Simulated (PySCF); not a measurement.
Substituent chemical shifts

Parent skeleton `[BH2:1][NH2:2]`; one hydrogen on atom 2 is replaced by X. Hydrogens on one atom are averaged.

PySCF calculation with shielding tensors at PBE0/pcSseg-1 (GIAO) and coordinates at the PBE0-D3(BJ)/def2-SVP level; one computed conformer, rapidly exchanging positions averaged, no solvent model, non-relativistic.

Shifts are taken against calculated references (same method and geometry level): 11B against BF3·OEt2; 15N against NH3; TMS for 1H.

Parent (X = H): B1 38.1, N2 124.0, H(B1) 4.81 ppm. Effects are Δδ = δ(X) − δ(H), positive for deshielding.

Known members:
```tsv
X	B1	N2	H(B1)
allyl	+0.3	+19.6	-0.03
cBu	-1.9	+49.1	-0.20
```

Four more derivatives gave (Δδ, ppm):
| compound | B1 | N2 | H(B1) |
| --- | --- | --- | --- |
| 1 | -1.7 | +36.7 | -0.03 |
| 2 | +8.6 | +66.8 | +0.73 |
| 3 | -2.0 | +47.2 | +0.50 |
| 4 | -2.0 | +50.2 | -0.15 |

Their substituents are BMe2, Ph, cPr, iPr. Which is which?

## Answers

1: X = cPr (BNC1CC1); 2: X = BMe2 (BNB(C)C); 3: X = Ph (BNc1ccccc1); 4: X = iPr (BNC(C)C).

Experimental scales use liquid or dissolved standards, which lie at an offset from isolated NH3 (liquid NH3: subtract about 20 ppm). Unscaled 15N shifts of sp2 nitrogen come out 20 to 40 ppm too high even then.

Timing: 7 timed runs behind this (PBE0/pcSseg-1 NMR shielding; inputs of 6 to 16 atoms) took 2.1 to 29 s of wall time each (median 23 s), on one thread of various Arm Neoverse and Intel Xeon processors. The hosts were shared with other jobs.
